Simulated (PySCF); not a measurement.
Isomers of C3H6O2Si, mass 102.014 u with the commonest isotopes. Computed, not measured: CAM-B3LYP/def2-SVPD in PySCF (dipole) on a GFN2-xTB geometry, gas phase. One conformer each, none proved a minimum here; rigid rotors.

**Question.** Order these by rotational constant C, largest first.
A. `[CH2:1]=[CH:2][O:3][SiH2:4][CH:5]=[O:6]` with C1–C2–O3–Si4 180°, C2–O3–Si4–C5 180°, O3–Si4–C5–O6 180°
B. `CC1=CO[SiH2]O1`
C. `[CH2:1]=[CH:2][SiH2:3][C:4](=[O:5])[OH:6]` with C1–C2–Si3–C4 175°, C2–Si3–C4–O5 10°, Si3–C4–O6–H -179°
D. `[CH2:1]=[C:2]1[CH2:3][Si@@H:4]([OH:5])[O:6]1` with C3–Si4–O5–H 56°
E. `[CH:1]1=[CH:2][O:3][SiH2:4][CH2:5][O:6]1` with C1–C2–O3–Si4 7°, C2–O3–Si4–C5 -25°, O3–Si4–C5–O6 42°, Si4–C5–O6–C1 -42°

**Answer.** E (2095 MHz), B (1924 MHz), D (1799 MHz), C (1275 MHz), A (1116 MHz).

**Question.** Order these by radius of gyration √(Σ m r²/M), smallest first.
A. `[CH2:1]=[CH:2][O:3][SiH2:4][CH:5]=[O:6]` with C1–C2–O3–Si4 180°, C2–O3–Si4–C5 180°, O3–Si4–C5–O6 180°
B. `[CH2:1]=[CH:2][SiH2:3][C:4](=[O:5])[OH:6]` with C1–C2–Si3–C4 175°, C2–Si3–C4–O5 10°, Si3–C4–O6–H -179°
C. `CC1=CO[SiH2]O1`
D. `[CH2:1]=[C:2]1[CH2:3][Si@@H:4]([OH:5])[O:6]1` with C3–Si4–O5–H 56°
E. `[CH:1]1=[CH:2][O:3][SiH2:4][CH2:5][O:6]1` with C1–C2–O3–Si4 7°, C2–O3–Si4–C5 -25°, O3–Si4–C5–O6 42°, Si4–C5–O6–C1 -42°

**Answer.** E (1.563 Å), C (1.619 Å), D (1.710 Å), B (1.980 Å), A (2.113 Å).

**Question.** Order these by rotational constant B, largest first.
A. `CC1=CO[SiH2]O1`
B. `[CH2:1]=[C:2]1[CH2:3][Si@@H:4]([OH:5])[O:6]1` with C3–Si4–O5–H 56°
C. `[CH2:1]=[CH:2][SiH2:3][C:4](=[O:5])[OH:6]` with C1–C2–Si3–C4 175°, C2–Si3–C4–O5 10°, Si3–C4–O6–H -179°
D. `[CH:1]1=[CH:2][O:3][SiH2:4][CH2:5][O:6]1` with C1–C2–O3–Si4 7°, C2–O3–Si4–C5 -25°, O3–Si4–C5–O6 42°, Si4–C5–O6–C1 -42°
E. `[CH2:1]=[CH:2][O:3][SiH2:4][CH:5]=[O:6]` with C1–C2–O3–Si4 180°, C2–O3–Si4–C5 180°, O3–Si4–C5–O6 180°

**Answer.** D (3464 MHz), A (2561 MHz), B (1997 MHz), C (1520 MHz), E (1226 MHz).

| SMILES | point group | Ia (u·Å²) | Ib (u·Å²) | Ic (u·Å²) | κ | μa (D) | μb (D) | μc (D) |
| --- | --- | --- | --- | --- | --- | --- | --- | --- |
| C1=CO[SiH2]CO1 | C1 | 111.07 | 145.90 | 241.24 | 0.12 | 0.60 | 0.73 | 0.35 |
| C=C1C[Si@@H](O)O1 | C1 | 62.74 | 253.12 | 280.92 | -0.94 | 0.42 | 1.38 | 0.98 |
| C=C[SiH2]C(=O)O | near Cs | 71.22 | 332.40 | 396.32 | -0.92 | 0.55 | 1.31 | 0.14 |
| C=CO[SiH2]C=O | Cs | 46.23 | 412.33 | 452.76 | -0.98 | 2.61 | 0.75 | 0.00 |
| CC1=CO[SiH2]O1 | Cs | 74.58 | 197.36 | 262.63 | -0.74 | 0.39 | 0.22 | 0.00 |

Cost: 5 timed runs behind this (TDDFT CAM-B3LYP/def2-SVPD; inputs of 12 atoms) took 28 to 51 s of wall time each (median 30 s), on one thread of various Arm Neoverse and Intel Xeon processors. The hosts were shared, so the times are rough.
